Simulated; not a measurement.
Results of a calculation; reference values are marked as such.
All-electron atom: Ac75+ in [Ne] 3s2 3p2.

Code: a radial shooting solver on a logarithmic mesh with Libxc functionals. Model: non-relativistic Kohn-Sham, LDA (Slater exchange, Perdew-Wang correlation), spin-unpolarised, spherical densities, point nucleus; relativity is left out, which matters for an element this heavy.

Energy parts (Ry):
| part | energy |
|---|---|
| total | -32973.0328 |
| kinetic | 32969.9602 |
| electron-nucleus | -68112.7183 |
| Hartree | 2490.9692 |
| exchange-correlation | -321.2439 |

Orbitals (lengths in bohr, moments of r in powers of bohr; r(max) is where P^2 peaks; r(90%) holds 90 % of the orbital's charge):
orbital,occ.,eigenvalue (Ry),<r>,r(max),r(90%),<r^4>
1s,2,-7383.673,0.01700,0.01129,0.0302,3.744e-07
2s,2,-1657.943,0.07034,0.06074,0.107,0.00005527
2p,6,-1624.755,0.05927,0.04697,0.0953,0.00003404
3s,2,-695.3356,0.1639,0.1570,0.236,0.001339
3p,2,-682.8450,0.1539,0.1462,0.227,0.001114
3d,0,-664.0160,0.1316,0.1122,0.199,0.0006428
4s,0,-379.5518,0.2976,0.3030,0.417,0.01351

The highest occupied level is 3p at -9290.6 eV. The electron density at the nucleus is 5.078e+05 e/bohr^3. The density falls to 0.001 e/bohr^3 at r = 0.48 bohr. For comparison, the ionisation energy in NIST's Atomic Spectra Database is 10480 eV (theoretical). In exact Kohn-Sham theory the highest level is minus the ionisation energy, but local and semilocal functionals leave it too shallow, through self-interaction and a potential that decays too fast; potentials with the right tail come closer. Summed over all electrons, <r^2> = 0.1533 bohr^2, which gives a Langevin (diamagnetic) susceptibility term of -0.121 x 10^-6 cm^3/mol. Virial ratio -V/T = 2.00009.

Beside tabulated values, note that spin-unpolarised runs miss the spin-polarisation part of the exchange energy of open shells.

The calculation behind this took 0.08 s on one thread (processor not recorded).
